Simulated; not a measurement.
Results of a calculation; reference values are marked as such.
Lr14+, 89 electrons, occupied as [Hg] 5f8 7f1 (not the ground configuration). Level of theory: scalar-relativistic Kohn-Sham, PBEsol, spin-polarised, spherical densities, point nucleus; open shells are filled with parallel spins first (spin-orbit coupling, left out, can overturn this in heavy ions) (a radial shooting solver on a logarithmic mesh with Libxc functionals).

Normalised radial functions P(r) = r R(r), r in bohr:

r	6s down	5f up	5f down
0.0006681	0.0967	0.0000	0.0000
0.0007777	0.1052	0.0000	0.0000
0.0009054	0.1142	0.0000	0.0000
0.001063	0.1241	0.0000	0.0000
0.001237	0.1337	0.0000	0.0000
0.00144	0.1434	0.0000	0.0000
0.00169	0.1535	0.0000	0.0000
0.001967	0.1627	0.0000	0.0000
0.00229	0.1710	0.0000	0.0000
0.002688	0.1784	0.0000	0.0000
0.003129	0.1834	0.0000	0.0000
0.003672	0.1859	0.0000	0.0000
0.004274	0.1846	0.0000	0.0000
0.004976	0.1788	0.0000	0.0000
0.005839	0.1666	0.0001	0.0001
0.006798	0.1482	0.0001	0.0001
0.007914	0.1221	0.0002	0.0002
0.009287	0.0856	0.0003	0.0003
0.01081	0.0421	0.0005	0.0005
0.01259	-0.0094	0.0008	0.0008
0.01477	-0.0701	0.0014	0.0014
0.0172	-0.1305	0.0024	0.0024
0.02002	-0.1883	0.0040	0.0040
0.02349	-0.2382	0.0068	0.0068
0.02735	-0.2661	0.0112	0.0112
0.03184	-0.2655	0.0182	0.0182
0.03736	-0.2250	0.0299	0.0299
0.04349	-0.1445	0.0469	0.0470
0.05063	-0.0267	0.0723	0.0725
0.05942	0.1218	0.1112	0.1114
0.06917	0.2585	0.1627	0.1631
0.08118	0.3575	0.2351	0.2356
0.0945	0.3699	0.3216	0.3222
0.11	0.2774	0.4221	0.4229
0.1291	0.0711	0.5337	0.5346
0.1503	-0.1825	0.6291	0.6300
0.175	-0.4099	0.6916	0.6924
0.2053	-0.5163	0.6936	0.6940
0.239	-0.4198	0.6094	0.6092
0.2783	-0.1311	0.4270	0.4258
0.3266	0.2816	0.1329	0.1304
0.3802	0.6144	-0.2164	-0.2199
0.4426	0.7281	-0.5857	-0.5896
0.5194	0.5205	-0.9309	-0.9337
0.6046	0.0567	-1.1582	-1.1585
0.7039	-0.5089	-1.2505	-1.2481
0.826	-1.0007	-1.1968	-1.1928
0.9616	-1.2215	-1.0285	-1.0252
1.119	-1.1681	-0.7922	-0.7917
1.314	-0.8983	-0.5284	-0.5315
1.529	-0.5751	-0.3125	-0.3178
1.795	-0.2897	-0.1517	-0.1568
2.089	-0.1205	-0.0631	-0.0666
2.432	-0.0390	-0.0214	-0.0229
2.854	-0.0087	-0.0053	-0.0057
3.323	-0.0015	-0.0010	-0.0011
3.869	-0.0002	-0.0001	-0.0002
4.54	0.0000	0.0000	0.0000
5.285	0.0000	0.0000	0.0000
6.153	0.0000	0.0000	0.0000
7.22	0.0000	0.0000	0.0000
8.405	0.0000	0.0000	0.0000

6s down: eigenvalue -311.34 eV, 5 radial nodes at r = 0.0123, 0.0522, 0.135, 0.293, 0.614 bohr, <r> = 1.04 bohr, 90 % of the charge inside 1.44 bohr. 5f up: eigenvalue -272.87 eV, 1 radial node at r = 0.347 bohr, <r> = 0.806 bohr, 90 % of the charge inside 1.19 bohr. 5f down: eigenvalue -267.31 eV, 1 radial node at r = 0.346 bohr, <r> = 0.808 bohr, 90 % of the charge inside 1.20 bohr.

Timing: the run behind this took 0.81 s (wall time) on one thread (processor not recorded).
